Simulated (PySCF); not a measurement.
Estimate the missing entries of this data sheet.

C7H12GaN.
SMILES: `[CH3][Ga@@H-]([NH3+])[c]1ccccc1`

Conformer (atom-mapped SMILES and torsion angles): `[CH3:1][Ga@@H-:2]([NH3+:3])[c:4]1[cH:5][cH:6][cH:7][cH:8][cH:9]1`: C1–Ga2–C4–C5 -11°.

```json
{"property": "point group", "level": "PBE0-D3(BJ)/def2-SVP", "value": "?"}
{"property": "rotational constants A, B, C", "level": "PBE0-D3(BJ)/def2-SVP", "value": "?"}
{"property": "dipole moment", "level": "CAM-B3LYP/def2-SVPD", "value": "4.56 D"}
{"property": "HOMO energy", "level": "CAM-B3LYP/def2-SVPD", "value": "-8.06 eV"}
{"property": "LUMO energy", "level": "CAM-B3LYP/def2-SVPD", "value": "0.31 eV"}
{"property": "lowest singlet excitation", "level": "TDDFT CAM-B3LYP/def2-SVPD", "value": "?"}
{"property": "strongest line among the 10 lowest singlet transitions", "level": "TDDFT CAM-B3LYP/def2-SVPD", "value": "?"}
{"property": "lowest triplet excitation (Tamm–Dancoff)", "level": "TDA CAM-B3LYP/def2-SVPD", "value": "4.05 eV"}
{"property": "static isotropic polarisability", "level": "CAM-B3LYP/def2-SVPD", "value": "?"}
{"property": "vertical ionisation energy", "level": "ΔSCF CAM-B3LYP/def2-SVPD", "value": "8.63 eV"}
{"property": "electronic spatial extent ⟨r²⟩ about the centre of nuclear charge", "level": "CAM-B3LYP/def2-SVPD", "value": "?"}
{"property": "13C chemical shifts (computed TMS as zero) by class", "level": "GIAO PBE0/pcSseg-1", "value": "?"}
{"property": "1H chemical shifts (computed TMS as zero) by class", "level": "GIAO PBE0/pcSseg-1", "value": "7.79 (2 H), 7.39 (2 H), 7.36 (1 H), 4.69 (1 H), 1.30 (3 H), -0.21 (3 H) ppm"}
{"property": "isotropic shieldings of nuclei other than C and H, by class", "level": "GIAO PBE0/pcSseg-1", "value": "232 (1 N), 1429 (1 Ga) ppm"}
```

The electronic properties come from PySCF, for the isolated species, density fitting. One conformer (not necessarily the lowest) at the PBE0-D3(BJ)/def2-SVP geometry, without solvent or vibrations. The calculation is non-relativistic and has no spin–orbit coupling, an omission that weighs most on gallium. Atoms bound to Ga lack the heavy atom's spin–orbit term in their shielding, so their NMR values are less reliable. NMR classes are plain means over equivalent atoms (diastereotopic ones count apart unless rotation or inversion swaps them), as if these changed places fast; in this geometry the members of some classes differ.

Task: What is the electronic spatial extent ⟨r²⟩ about the centre of nuclear charge?

Result: 1944 bohr².

Task: What is the static isotropic polarisability?

Result: 122.0 au.

Task: The 13C chemical shifts (computed TMS as zero) by class?

Result: 155.3 (1 C), 142.3 (2 C), 133.3 (1 C), 133.0 (2 C), -12.1 (1 C) ppm.

Task: The rotational constants A, B, C?

Result: 2.394, 0.672, 0.614 GHz.

Task: Give the point group.

Result: C1.

Task: Give the lowest singlet excitation.

Result: 5.37 eV (231 nm, f = 0.000).

Task: What is the strongest line among the 10 lowest singlet transitions?

Result: S9 at 6.81 eV (182 nm, f = 0.546).

With B = h/(8π²I), that is 505.379 GHz u Å² over I, the principal moments of inertia are 211.1, 752.5 and 823.0 u Å² (most abundant isotopes). The vertical singlet–triplet gap S1 − T1 is 1.32 eV (TDDFT singlet less Tamm–Dancoff triplet). A dipole of 4.56 D is allowed in C1, and pure rotational transitions are dipole-allowed. The polarisability is 18.09 Å³ as a volume (1 au = 0.148185 Å³), or 1.33 au for each of the 92 electrons. No computed singlet falls in the visible range (750 to 380 nm, 1.65 to 3.26 eV); S1 lies 2.11 eV above its blue end. The rotational constants make it an asymmetric top with κ = (2B − A − C)/(A − C) = -0.94, nearer the prolate limit (−1).

For the NMR shielding job (PBE0/pcSseg-1), time: 56 s of wall time; peak memory 1.3 GiB. Hardware: one thread of an Arm Neoverse V2, shared host with 96 logical CPUs at a one-minute load of 53.
